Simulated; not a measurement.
Rn LXXI, configuration [Ne] 3s2 3p4.

Calculated with a radial shooting solver on a logarithmic mesh with Libxc functionals: Dirac Kohn-Sham, PBE, spin-unpolarised, spherical densities, finite nucleus; open shells are shared between the two j in proportion to 2j + 1; Fermi nuclear charge, rms radius 5.6915 fm.

Energy parts (eV):
total: -479626.32
kinetic: 591810.01
electron-nucleus: -1108815.29
Hartree: 42971.32
exchange-correlation: -5592.35

Orbitals (lengths in bohr, moments of r in powers of bohr; <r^-3> diverges for s and p1/2):
[
 {"orbital": "1s1/2", "occ.": "2", "eigenvalue (eV)": "-104464.9", "<r^-3>": "-"},
 {"orbital": "2s1/2", "occ.": "2", "eigenvalue (eV)": "-23776.48", "<r^-3>": "-"},
 {"orbital": "2p1/2", "occ.": "2", "eigenvalue (eV)": "-23178.26", "<r^-3>": "-"},
 {"orbital": "2p3/2", "occ.": "4", "eigenvalue (eV)": "-20371.62", "<r^-3>": "28360"},
 {"orbital": "3s1/2", "occ.": "2", "eigenvalue (eV)": "-9477.644", "<r^-3>": "-"},
 {"orbital": "3p1/2", "occ.": "1.33333", "eigenvalue (eV)": "-9253.768", "<r^-3>": "-"},
 {"orbital": "3p3/2", "occ.": "2.66667", "eigenvalue (eV)": "-8504.577", "<r^-3>": "8175"},
 {"orbital": "3d3/2", "occ.": "0", "eigenvalue (eV)": "-8214.589", "<r^-3>": "1487"},
 {"orbital": "3d5/2", "occ.": "0", "eigenvalue (eV)": "-8045.384", "<r^-3>": "1189"},
 {"orbital": "4s1/2", "occ.": "0", "eigenvalue (eV)": "-5012.263", "<r^-3>": "-"}
]

The highest occupied level is 3p3/2 at -8504.6 eV. The electron density at the nucleus is 3.746e+06 e/bohr^3.

Cost: the run behind this took 0.06 s on one thread of Arm Neoverse V2. The host was shared with other jobs, which can slow a run.
